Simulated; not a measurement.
Rf+, 103 electrons, occupied as [Hg] 5f14 6p4 6d3 7s2 (not the ground configuration).

All-electron calculation, Dirac Kohn-Sham, LDA (Slater exchange, Perdew-Wang correlation), spin-unpolarised, spherical densities, finite nucleus; open shells fill j = l - 1/2 first; Fermi nuclear charge, rms radius 5.95 fm (estimated from 0.836 A^(1/3) + 0.57 fm). Program: a radial shooting solver on a logarithmic mesh with Libxc functionals.

Energy parts (eV):
total: -1052867.49
kinetic: 1396097.34
electron-nucleus: -2816730.70
Hartree: 383723.50
exchange-correlation: -15957.63

Orbitals (lengths in bohr, moments of r in powers of bohr):
orbital	occ.	eigenvalue (eV)	<1/r>	small-component weight
1s1/2	2	-157023.6	155.6	1.71e-01
2s1/2	2	-30818.20	40.65	4.13e-02
2p1/2	2	-29918.04	40.85	4.17e-02
2p3/2	4	-22733.93	26.31	3.32e-02
3s1/2	2	-8081.561	14.52	1.44e-02
3p1/2	2	-7652.813	14.48	1.44e-02
3p3/2	4	-5945.698	10.61	1.19e-02
3d3/2	4	-5269.529	10.51	1.18e-02
3d5/2	6	-4952.130	9.847	1.12e-02
4s1/2	2	-2210.118	6.220	5.48e-03
4p1/2	2	-2006.520	6.126	5.40e-03
4p3/2	4	-1534.790	4.798	4.41e-03
4d3/2	4	-1213.944	4.631	4.19e-03
4d5/2	6	-1132.299	4.394	3.98e-03
4f5/2	6	-709.1869	4.167	3.63e-03
4f7/2	8	-685.9819	4.079	3.54e-03
5s1/2	2	-533.5746	2.850	1.97e-03
5p1/2	2	-446.7874	2.742	1.87e-03
5p3/2	4	-319.5910	2.225	1.48e-03
5d3/2	4	-192.6791	2.009	1.25e-03
5d5/2	6	-174.1092	1.911	1.16e-03
6s1/2	2	-89.4570	1.199	4.99e-04
6p1/2	2	-62.0890	1.080	4.13e-04
6p3/2	2	-40.7772	0.8607	2.82e-04
5f5/2	6	-31.7889	1.438	7.01e-04
5f7/2	8	-28.7500	1.396	6.67e-04
7s1/2	2	-13.6434	0.4343	7.40e-05
6d3/2	3	-12.2214	0.5842	1.28e-04
6d5/2	0	-10.8732	0.5446	1.11e-04
7p1/2	0	-8.5056	0.3547	4.90e-05
7p3/2	0	-6.3880	0.2933	3.51e-05
7d3/2	0	-2.1866	0.1716	1.35e-05
7d5/2	0	-2.0662	0.1635	1.25e-05
6f5/2	0	-0.9849	0.09410	2.28e-06
6f7/2	0	-0.9834	0.09362	2.28e-06

The highest occupied level is 6d3/2 at -12.221 eV. The density falls to 0.001 e/bohr^3 at r = 4.54 bohr. Summed over all electrons, <r^2> = 73.71 bohr^2, which gives a Langevin (diamagnetic) susceptibility term of -58.4 x 10^-6 cm^3/mol.

Time and hardware: the run behind this took 0.18 s on one thread (processor not recorded).
